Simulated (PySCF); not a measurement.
Order these species by their calculated properties.

All species are isolated and taken at one optimised geometry, non-relativistic unless stated. Electronic properties by PySCF.

Dipoles, sizes and rotational constants follow the conformer. The torsions of the flexible species, by atom-mapped SMILES:
- `[CH3:1][O:2][C:3]1=[CH:4][SiH2:5][C:6]1([SiH3:7])[SiH3:8]`: C1–O2–C3–C4 0°
- `[CH3:1][C:2](=[O:3])[NH:4][CH:5]=[C:6]1[CH2:7][CH:8]([CH3:9])[CH2:10]1`: C1–C2–N4–C5 -179°, C2–N4–C5–C6 179°
- `[CH3:1][O:2][C@:3]1([C:4](=[O:5])[Cl:6])[CH2:7][C:8]1([CH3:9])[CH3:10]`: C1–O2–C3–C4 77°, O2–C3–C4–O5 -165°
- `[CH2:1]=[CH:2][C@@:3]1([O:4][CH3:5])[CH2:6][C@@H:7]1[C:8](=[O:9])[Cl:10]`: C1–C2–C3–O4 -20°, C2–C3–O4–C5 -70°, C6–C7–C8–O9 163°
- `[CH3:1][CH2:2][O:3][Si:4]([CH3:5])([CH3:6])[O:7][CH2:8][CH3:9]`: C1–C2–O3–Si4 173°, C2–O3–Si4–C5 61°, O3–Si4–O7–C8 52°, Si4–O7–C8–C9 -167°
- `[CH3:1]/[CH:2]=[C:3](/[CH3:4])[C@@H:5]([CH2:6][C:7]#[N:8])[O:9][CH3:10]`: C2–C3–C5–C6 -75°, C3–C5–C6–C7 -66°, C3–C5–O9–C10 65°
- `[OH:1][SiH-:2][C:3]([F:4])([F:5])[F:6]`: O1–Si2–C3–F4 -167°, H–O1–Si2–C3 47°
- `[F:1][C:2]([F:3])([F:4])[S:5]/[CH:6]=[CH:7]\[S-:8]`: F1–C2–S5–C6 72°, C2–S5–C6–C7 99°

The conformers of `C=C(C[Si@@H](O)N[SiH3])OC` and `CC[C@@H]1OC[C@@H](Cl)CC1=O` aren't listed.

Problem. Rank by dipole moment, highest first (PBE0/pcSseg-1 at GFN2-xTB geometries).
A. `CO[C@]1(C(=O)Cl)CC1(C)C`
B. `COC1=C[SiH2]C1([SiH3])[SiH3]`
C. `CC(=O)NC=C1CC(C)C1`
D. `CCO[Si](C)(C)OCC`
E. `C=C[C@@]1(OC)C[C@@H]1C(=O)Cl`

Solution. C (3.90 D), E (3.41 D), A (3.21 D), B (1.95 D), D (1.36 D).

Problem. Rank by HOMO energy, lowest first (PBE0/pcSseg-1 at GFN2-xTB geometries).
A. `CC(=O)NC=C1CC(C)C1`
B. `C(C)O[Si](OCC)(C)C`
C. `O1[C@@H](CC)C(=O)C[C@@H](C1)Cl`
D. `C/C=C(/C)[C@@H](CC#N)OC`
E. `C=C(C[Si@@H](O)N[SiH3])OC`

Solution. B (-7.54 eV), C (-7.31 eV), D (-7.17 eV), E (-6.70 eV), A (-6.13 eV).

Problem. Give the two extremes of that set in hartree.

Solution. `CCO[Si](C)(C)OCC`: -0.277 Eh; `CC(=O)NC=C1CC(C)C1`: -0.225 Eh.

Problem. Rank by HOMO–LUMO gap, lowest first (PBE0/pcSseg-1 at GFN2-xTB geometries).
A. `C=C(C[Si@@H](O)N[SiH3])OC`
B. `C=C[C@@]1(OC)C[C@@H]1C(=O)Cl`
C. `CO[C@]1(C(=O)Cl)CC1(C)C`
D. `C1[C@@H](CO[C@@H](CC)C1=O)Cl`
E. `CCO[Si](C)(C)OCC`
F. `C/C=C(/C)[C@@H](CC#N)OC`

Solution. D (6.17 eV), B (6.34 eV), C (6.70 eV), A (7.19 eV), F (7.31 eV), E (8.75 eV).

Problem. Rank by smallest rotational constant, lowest first (GFN2-xTB).
A. `O[SiH-]C(F)(F)F`
B. `C/C=C(/C)[C@@H](CC#N)OC`
C. `CCO[Si](C)(C)OCC`
D. `CC(=O)NC=C1CC(C)C1`
E. `FC(F)(F)S/C=C\[S-]`

Solution. D (0.476 GHz), C (0.677 GHz), E (0.772 GHz), B (0.872 GHz), A (1.844 GHz).

Problem. By how much do the two ends of that ranking differ?

Solution. By 1.368 GHz, between `O[SiH-]C(F)(F)F` and `CC(=O)NC=C1CC(C)C1`.

Run times: 10 timed runs behind this (PBE0/pcSseg-1 NMR shielding; inputs of 8 to 25 atoms) needed 7.6 to 87 s of wall time each (median 69 s), on one thread of various AMD EPYC and Arm Neoverse processors (where recorded). Some hosts were shared with other jobs, which can slow a run.
